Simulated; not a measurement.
`F[BH][GeH2][SH]` + CH₃OH → `C[O][GeH2][SH]` + `BF`  (cleavage of the Ge–B bond)

Program: an electronic-structure code. Geometries: PBE0-D4/def2-TZVP. ΔE: electronic, gas phase. CBS: MP2 limit from def2 TZ/QZ plus the TZ coupled-cluster correction, frozen cores. This one scheme is used for every species. DFT in def2-TZVPP. B3LYP here is the variant with VWN-RPA as its local correlation; programs differ in this. For Ge outer-core shells are correlated without core-valence functions, which leaves a few kJ/mol of doubt a bond. Scalar relativity is left out up to krypton. One conformer a species, not always the lowest.

```json
{"level": "PBE-D4", "ΔE (kcal/mol)": "-9.1", "difference from CCSD(T)/CBS": "3.0"}
{"level": "r2SCAN-D4", "ΔE (kcal/mol)": "-11.7", "difference from CCSD(T)/CBS": "0.4"}
{"level": "PBE0-D4", "ΔE (kcal/mol)": "-9.8", "difference from CCSD(T)/CBS": "2.3"}
{"level": "B3LYP-D4", "ΔE (kcal/mol)": "-12.5", "difference from CCSD(T)/CBS": "-0.4"}
{"level": "ωB97X-V", "ΔE (kcal/mol)": "-12.9", "difference from CCSD(T)/CBS": "-0.8"}
{"level": "ωB97M-V", "ΔE (kcal/mol)": "-12.5", "difference from CCSD(T)/CBS": "-0.4"}
{"level": "B2PLYP", "ΔE (kcal/mol)": "-13.4", "difference from CCSD(T)/CBS": "-1.3"}
{"level": "PBE", "ΔE (kcal/mol)": "-8.5", "difference from CCSD(T)/CBS": "3.6"}
{"level": "r2SCAN", "ΔE (kcal/mol)": "-11.5", "difference from CCSD(T)/CBS": "0.6"}
{"level": "PBE0", "ΔE (kcal/mol)": "-9.3", "difference from CCSD(T)/CBS": "2.8"}
{"level": "B3LYP", "ΔE (kcal/mol)": "-11.6", "difference from CCSD(T)/CBS": "0.5"}
{"level": "HF/def2-TZVPP", "ΔE (kcal/mol)": "-15.7", "difference from CCSD(T)/CBS": "-3.6"}
{"level": "MP2/def2-TZVPP", "ΔE (kcal/mol)": "-14.8", "difference from CCSD(T)/CBS": "-2.7"}
{"level": "SCS-MP2/def2-TZVPP", "ΔE (kcal/mol)": "-15.3", "difference from CCSD(T)/CBS": "-3.2"}
{"level": "CCSD/def2-TZVPP", "ΔE (kcal/mol)": "-13.0", "difference from CCSD(T)/CBS": "-0.9"}
{"level": "CCSD(T)/def2-TZVPP", "ΔE (kcal/mol)": "-13.1", "difference from CCSD(T)/CBS": "-1.0"}
{"level": "HF/def2-QZVPP", "ΔE (kcal/mol)": "-16.0", "difference from CCSD(T)/CBS": "-3.9"}
{"level": "MP2/def2-QZVPP", "ΔE (kcal/mol)": "-14.3", "difference from CCSD(T)/CBS": "-2.2"}
{"level": "SCS-MP2/def2-QZVPP", "ΔE (kcal/mol)": "-14.9", "difference from CCSD(T)/CBS": "-2.8"}
{"level": "HF/CBS(def2)", "ΔE (kcal/mol)": "-16.0", "difference from CCSD(T)/CBS": "-3.9"}
{"level": "MP2/CBS(def2)", "ΔE (kcal/mol)": "-13.8", "difference from CCSD(T)/CBS": "-1.7"}
{"level": "CCSD/CBS(def2)", "ΔE (kcal/mol)": "-12.0", "difference from CCSD(T)/CBS": "0.1"}
{"level": "CCSD(T)/CBS", "ΔE (kcal/mol)": "-12.1", "difference from CCSD(T)/CBS": "0"}
```

Largest T1 diagnostic among the species: 0.013.

In def2-TZVPP, CCSD(T) changes the Hartree–Fock value by +2.6 kcal/mol (the triples alone add −0.1 kcal/mol) and MP2 changes it by +0.9 kcal/mol. The D4 term adds −0.9 kcal/mol with B3LYP and −0.5 kcal/mol with PBE0; it sums over pairs of atoms, weighted by their polarisabilities, and B3LYP, whose exchange is more repulsive, gets the larger term. From PBE to PBE0 (25 % exact exchange), in def2-TZVPP and without D4, ΔE moves by −0.8 kcal/mol.

CCSD(T)/CBS has its own doubt, a few kJ/mol and more with outer-core shells, so smaller differences from it don't rank the levels.

Wall-clock times of runs on species here (4 to 10 atoms): PBE-D4/def2-TZVPP single point (4 runs), 0.4 to 3.8 s each on 2 to 4 threads; B3LYP-D4/def2-TZVPP single point (4 runs), 0.45 to 7.5 s each on 2 to 4 threads; B97M-V/def2-TZVPP single point (3 runs), 1.1 to 8 s each on 2 to 4 threads; wB97M-V/def2-TZVPP single point (4 runs), 1.1 to 15 s each on 2 to 4 threads; PBE0-D4/def2-TZVP relaxation (4 runs), 1.9 to 27 s each on 2 to 4 threads, plus one NVIDIA H100 GPU for one of the runs; CCSD(T)/def2-QZVPP single point (2 runs), 4.8 to 87 s each on 2 threads. The processor was AMD EPYC 7R13 (where recorded). Some hosts and some GPUs were shared, and the program was a development build.
